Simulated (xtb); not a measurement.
xtb input (GFN2-xTB):

```bash
xtb mol.xyz --gfn 2 --sp --chrg 0 --uhf 1
```
mol.xyz:
```
8

Si    -2.45546295    -0.49918140     0.19865324
O     -0.86570984    -0.48134250     0.66274355
Si     0.58426488     0.22252047     0.54099756
Cl     0.49398690     1.73463608    -0.87657004
Cl     1.96804816    -1.19011315    -0.05713730
H     -3.05905221     0.82535590     0.45453324
H     -2.53895080    -0.82372781    -1.24048464
H     -3.13414117    -1.53452480     1.00191674
```

End of the output:

```
         :::::::::::::::::::::::::::::::::::::::::::::::::::::
         ::                     SUMMARY                     ::
         :::::::::::::::::::::::::::::::::::::::::::::::::::::
         :: total energy             -18.287885628252 Eh    ::
         :: gradient norm              0.026114689096 Eh/a0 ::
         :: HOMO-LUMO gap              3.420286313589 eV    ::
         ::.................................................::
         :: SCC energy               -18.346417048506 Eh    ::
         :: -> isotropic ES            0.050691396409 Eh    ::
         :: -> anisotropic ES         -0.001197743489 Eh    ::
         :: -> anisotropic XC          0.000099391641 Eh    ::
         :: -> dispersion             -0.007579447249 Eh    ::
         :: repulsion energy           0.058531420254 Eh    ::
         :: add. restraining           0.000000000000 Eh    ::
         :: total charge               0.000000000000 e     ::
         :::::::::::::::::::::::::::::::::::::::::::::::::::::

           -------------------------------------------------
          |                Property Printout                |
           -------------------------------------------------

    * Orbital Energies and Occupations

         #    Occupation            Energy/Eh            Energy/eV
      -------------------------------------------------------------
         1        2.0000           -1.0649109             -28.9777
       ...           ...                  ...                  ...
         4        2.0000           -0.7322914             -19.9267
         5        2.0000           -0.5990466             -16.3009
         6        2.0000           -0.5175074             -14.0821
         7        2.0000           -0.5156111             -14.0305
         8        2.0000           -0.5107067             -13.8970
         9        2.0000           -0.4666030             -12.6969
        10        2.0000           -0.4520641             -12.3013
        11        2.0000           -0.4463219             -12.1450
        12        2.0000           -0.4424641             -12.0401
        13        2.0000           -0.4369214             -11.8892
        14        2.0000           -0.4357827             -11.8582
        15        2.0000           -0.4341782             -11.8146
        16        1.0000           -0.3363796              -9.1534 (HOMO)
        17                         -0.2106863              -5.7331 (LUMO)
        18                         -0.1967564              -5.3540
        19                         -0.1888477              -5.1388
        20                         -0.1709200              -4.6510
        21                         -0.1599591              -4.3527
        22                         -0.1282632              -3.4902
        23                         -0.0693867              -1.8881
        24                         -0.0604813              -1.6458
        25                         -0.0055120              -0.1500
        26                          0.0013145               0.0358
        27                          0.0101843               0.2771
       ...                                ...                  ...
        43                          0.8557410              23.2859
      -------------------------------------------------------------
                  HL-Gap            0.1256932 Eh            3.4203 eV
             Fermi-level           -0.3294059 Eh           -8.9636 eV

     #   Z          covCN         q      C6AA      α(0)
     1  14 Si       3.589     0.532    97.478    18.973
     2   8 O        1.539    -0.413    21.180     6.208
     3  14 Si       2.451     0.533   174.453    28.868
     4  17 Cl       0.803    -0.213   105.770    15.733
     5  17 Cl       0.804    -0.193   105.097    15.683
     6   1 H        0.914    -0.085     5.068     3.521
     7   1 H        0.914    -0.081     4.935     3.475
     8   1 H        0.915    -0.080     4.916     3.468

 Mol. C6AA /au·bohr⁶  :       2943.623969
 Mol. C8AA /au·bohr⁸  :     134971.538633
 Mol. α(0) /au        :         95.928802

Wiberg/Mayer (AO) data.
largest (>0.10) Wiberg bond orders for each atom

 ---------------------------------------------------------------------------
     #   Z sym  total        # sym  WBO       # sym  WBO       # sym  WBO
 ---------------------------------------------------------------------------
     1  14 Si   3.730 --     2 O    0.988     6 H    0.894     8 H    0.893
                             7 H    0.892
     2   8 O    2.371 --     3 Si   1.191     1 Si   0.988
     3  14 Si   3.405 --     2 O    1.191     5 Cl   1.094     4 Cl   1.069
     4  17 Cl   1.220 --     3 Si   1.069
     5  17 Cl   1.244 --     3 Si   1.094
     6   1 H    0.992 --     1 Si   0.894
     7   1 H    0.993 --     1 Si   0.892
     8   1 H    0.994 --     1 Si   0.893
 ---------------------------------------------------------------------------

Topologies differ in total number of bonds
Writing topology from bond orders to xtbtopo.mol

molecular dipole:
                 x           y           z       tot (Debye)
 q only:       -0.767       0.057       0.566
   full:       -0.686      -0.084       0.153       1.799
molecular quadrupole (traceless):
                xx          xy          yy          xz          yz          zz
 q only:        3.395       2.562      -3.738       2.010       2.481       0.343
  q+dip:        0.109       1.371      -1.644       0.600       1.888       1.535
   full:        1.875       1.538      -2.408       0.745       1.661       0.533

           -------------------------------------------------
          | TOTAL ENERGY              -18.287885628252 Eh   |
          | GRADIENT NORM               0.026114689096 Eh/α |
          | HOMO-LUMO GAP               3.420286313589 eV   |
           -------------------------------------------------

------------------------------------------------------------------------
Note: The following floating-point exceptions are signalling: IEEE_UNDERFLOW_FLAG IEEE_DENORMAL
normal termination of xtb
------------------------------------------------------------------------
 total:
 SCF:
```
